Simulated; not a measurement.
Species: Pu I. Configuration: [Rn] 5f6 7s2. Method: non-relativistic Kohn-Sham, LB94 model potential, spin-polarised, spherical densities, point nucleus; open shells are filled with parallel spins first (spin-orbit coupling, left out, can overturn this in heavy ions); relativity is left out, which matters for an element this heavy; computed with a radial shooting solver on a logarithmic mesh with Libxc functionals.

Unscreened Slater integrals over Kohn-Sham orbitals (hartree). They are taken over the spin-up orbitals.

| integral | value |
|---|---|
| F0(7s,7s) | 0.20571 |
| F0(7s,5f) | 0.26655 |
| G3(7s,5f) | 0.011698 |
| F0(7s,6p) | 0.25689 |
| G1(7s,6p) | 0.018152 |
| F0(7s,6s) | 0.26013 |
| G0(7s,6s) | 0.010703 |
| F0(5f,5f) | 0.74494 |
| F2(5f,5f) | 0.36985 |
| F4(5f,5f) | 0.24099 |
| F6(5f,5f) | 0.17670 |
| F0(5f,6p) | 0.56040 |
| F2(5f,6p) | 0.23593 |
| G2(5f,6p) | 0.14258 |
| G4(5f,6p) | 0.10690 |
| F0(5f,6s) | 0.61055 |
| G3(5f,6s) | 0.15394 |
| F0(6p,6p) | 0.48688 |
| F2(6p,6p) | 0.26599 |
| F0(6p,6s) | 0.51425 |
| G1(6p,6s) | 0.35191 |
| F0(6s,6s) | 0.54831 |

Derived for the open shells (J is the average intra-shell exchange parameter used in DFT+U). 5f: F4/F2 = 0.652, F6/F2 = 0.478, J = (286 F2 + 195 F4 + 250 F6)/6435 = 0.03061 hartree.

Run time: the run behind this took 6.8 s on one thread (processor not recorded).
